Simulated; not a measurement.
Reactions of `C=C[Se][SiH2]O`.

Gas-phase electronic energies from the program, PBE0-D4/def2-TZVP geometries. CCSD(T)/CBS is the MP2 limit (def2-TZVPP, def2-QZVPP) plus CCSD(T) − MP2 in def2-TZVPP, frozen cores. This one scheme is used for every species. Elements past krypton have def2 core potentials. For Se, Sn outer-core shells are correlated without core-valence functions, which leaves a few kJ/mol of doubt a bond. Scalar relativity is left out up to krypton. Each species was taken in one conformer, which may not be the lowest.

Task: Order these by ΔE at CCSD(T)/CBS, lowest first. (An estimate is asked.)
A. `C=C[Se][SiH2]O` + `F[Si](F)(F)S` → `C=CS[Si](F)(F)F` + `O[SiH2][SeH]`
B. `C=C[Se][SiH2]O` + BH₃ → `B[Se]C=C` + silanol
C. `C=C[Se][SiH2]O` + `[CH3][SnH]([CH3])[CH3]` → `C=C[Se][Sn]([CH3])([CH3])[CH3]` + silanol
D. `C=C[Se][SiH2]O` + SiH₄ → `O[SiH2][Se][SiH3]` + ethylene
E. `C=C[Se][SiH2]O` + CH₄ → `C[Se][SiH2]O` + ethylene
F. `C=C[Se][SiH2]O` + `N=COCF` → `C=C[Se]C=N` + `O[SiH2]OCF`

Result: D (-1.07 eV), F (-0.49 eV), B (-0.35 eV), C (-0.25 eV), A (+0.07 eV), E (+0.23 eV).

Largest T1 diagnostic: 0.013, for `N=COCF`.

Wall-clock times of runs on species here: CCSD(T)/def2-TZVPP single point (17 runs), 0.55 s to 4 min each. They ran on 2 to 4 threads of various AMD EPYC, Arm Neoverse and Intel Xeon processors (where recorded), plus one NVIDIA H100 GPU for 2 of the runs. Some shared hosts and GPUs; development build.
